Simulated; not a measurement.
Isolated molecules relaxed with PBE0-D4/def2-TZVP; ΔE leaves out vibrations. CBS: MP2 limit from def2 TZ/QZ plus the TZ coupled-cluster correction, frozen cores. DFT in def2-TZVPP. B3LYP here is the variant with VWN-RPA as its local correlation; programs differ in this. For Ga outer-core shells are correlated without core-valence functions, which leaves a few kJ/mol of doubt a bond. Scalar relativity is left out up to krypton. One conformer a species, not always the lowest.

Reaction (formal exchange of groups at a C–C bond): `BB(C)CC` + `[SH][GaH2]` → `[CH3][GaH][SH]` + `BB(C)C`

`BB(C)CC`:

Z-matrix (Å, degrees):
```
C
B 1 1.575
H 1 1.100 2 105.5
H 1 1.094 2 113.1 3 -115.8
H 1 1.092 2 115.8 3 117.0
C 2 1.574 1 117.8 3 90.4
B 2 1.654 1 120.2 3 -89.7
C 6 1.524 2 118.4 1 -164.1
H 6 1.104 2 102.8 1 74.7
H 6 1.098 2 109.8 1 -35.1
H 7 1.201 2 122.7 1 85.7
H 7 1.202 2 122.1 1 -93.4
H 8 1.093 6 111.2 2 63.4
H 8 1.093 6 112.3 2 -176.3
H 8 1.094 6 111.3 2 -56.0
```

`[SH][GaH2]`:

Z-matrix (Å, degrees):
```
Ga
S 1 2.199
H 1 1.559 2 115.2
H 1 1.560 2 118.1 3 -180.0
H 2 1.343 1 95.0 3 180.0
```

`[CH3][GaH][SH]`:

Z-matrix (Å, degrees):
```
C
Ga 1 1.960
H 1 1.090 2 112.0
H 1 1.093 2 110.0 3 121.2
H 1 1.093 2 109.8 3 -120.9
S 2 2.208 1 119.9 3 2.7
H 2 1.564 1 126.4 3 -177.5
H 6 1.343 2 95.1 1 -0.1
```

`BB(C)C`:

```xyz
12

B     0.497    1.674   -0.367
B     0.037    0.124   -0.027
C     1.045   -0.900    0.615
C    -1.424   -0.375   -0.336
H     1.034    1.973   -1.399
H     0.317    2.580    0.401
H     1.883   -0.469    1.167
H     1.481   -1.449   -0.234
H     0.550   -1.651    1.238
H    -1.981   -0.240    0.604
H    -1.468   -1.445   -0.561
H    -1.971    0.178   -1.102
```

| level | ΔE (kJ/mol) |
| --- | --- |
| r2SCAN-D4 | -46.9 |
| PBE0-D4 | -44.2 |
| ωB97M-V | -44.3 |
| B2PLYP | -47.7 |
| B3LYP | -46.9 |
| SCS-MP2/def2-TZVPP | -46.5 |
| CCSD(T)/def2-TZVPP | -46.2 |
| HF/CBS(def2) | -38.7 |

Task: What does CCSD(T)/CBS give? (Estimate.)

Result: the program gave: -48.6 kJ/mol. The listed levels differ from it by 1.7, 4.4, 4.3, 0.9, 1.7, 2.1, 2.4, 9.9 kJ/mol.

Largest T1 diagnostic among the species: 0.013.

In def2-TZVPP, CCSD(T) changes the Hartree–Fock value by −6.5 kJ/mol (the triples alone add −0.7 kJ/mol) and MP2 changes it by −10.5 kJ/mol.

CCSD(T)/CBS has its own doubt, a few kJ/mol and more with outer-core shells, so smaller differences from it don't rank the levels.

Wall-clock times of runs on species here (5 to 15 atoms): PBE0-D4/def2-TZVPP single point (4 runs), 1.5 to 4.7 s each on 2 to 4 threads; r2SCAN-D4/def2-TZVPP single point (4 runs), 2.9 to 7 s each on 2 to 4 threads; B97M-V/def2-TZVPP single point (3 runs), 5.5 to 9.5 s each on 2 threads; PBE0-D4/def2-TZVP relaxation (4 runs), 8.5 to 43 s each on 2 to 4 threads; PBE0-D4/def2-TZVP vibrational analysis (3 runs), 30 s to 2.4 min each on 2 threads; CCSD(T)/def2-TZVPP single point (4 runs), 10 s to 16 min each on 2 to 4 threads. They ran on Arm Neoverse V1 or Arm Neoverse V2 (where recorded). Some hosts were shared, and the program was a development build.
